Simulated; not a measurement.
The same ligand exchange along the group B, Al, Ga.

Isolated molecules relaxed with PBE0-D4/def2-TZVP; ΔE leaves out vibrations. CCSD(T)/CBS is the MP2 limit (def2-TZVPP, def2-QZVPP) plus CCSD(T) − MP2 in def2-TZVPP, frozen cores. This one scheme is used for every species. DFT in def2-TZVPP. B3LYP here is the variant with VWN-RPA as its local correlation; programs differ in this. For Ga, Se outer-core shells are correlated without core-valence functions, which leaves a few kJ/mol of doubt a bond. Scalar relativity is left out up to krypton. Each species was taken in one conformer, which may not be the lowest.

```csv
reaction,r2SCAN-D4 (eV),PBE-D4 (eV),CCSD/CBS(def2) (eV),B3LYP-D4 (eV),CCSD(T)/CBS(def2) (eV)
`CCB[SeH]` + NH₃ → `NB[SeH]` + `CC`,-1.22,-1.18,-1.18,-1.24,-1.16
`C[CH2][AlH][SeH]` + NH₃ → `[NH2][AlH][SeH]` + `CC`,-1.08,-0.98,-1.09,-1.08,-1.06
`C[CH2][GaH][SeH]` + NH₃ → `[NH2][GaH][SeH]` + `CC`,-0.61,-0.53,-0.60,-0.59,-0.57
```

Largest T1 diagnostic: 0.012, for `[NH2][GaH][SeH]`.

Wall times of runs on species here: CCSD(T)/def2-QZVPP single point (2 runs), 10 s to 4.8 min each. They ran on 2 threads of AMD EPYC 7R13 (where recorded). Some shared hosts; development build.
